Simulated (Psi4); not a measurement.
C2H9GaN2, singlet, at a GFN2-xTB geometry (such geometries of metal compounds can be far from the true shape).

Input for Psi4:
```
memory 2 GB

molecule mol {
0 1
Ga   -0.356623    0.076770    0.427617
H    -1.097627    0.050192    1.775338
N     1.160765   -0.914157    0.247361
C     1.748904   -1.749125    1.290115
H     1.706373   -0.950812   -0.606238
H     2.761582   -1.420425    1.548448
H     1.793178   -2.801516    0.988766
H     1.126214   -1.675564    2.186016
N    -1.044806    1.101580   -0.910493
C    -0.561894    1.313995   -2.270225
H    -1.894754    1.628544   -0.740204
H    -0.328060    2.368298   -2.456160
H    -1.295997    0.987873   -3.015573
H     0.350629    0.732374   -2.413914
}

set {
  basis def2-sv(p)
  reference rks
}

energy('pbe')
print_variables()
```

Q: Give the dipole moment at the level PBE/def2-SV(P) in Psi4.

A: 1.17 D

Q: Estimate the number of basis functions that PBE/def2-SV(P) returns for this input.

A: 106

Q: What nuclear repulsion energy does PBE/def2-SV(P) give?

A: 358.9379 Eh

Q: Give the total energy at the level PBE/def2-SV(P).

A: -2115.0381 Eh
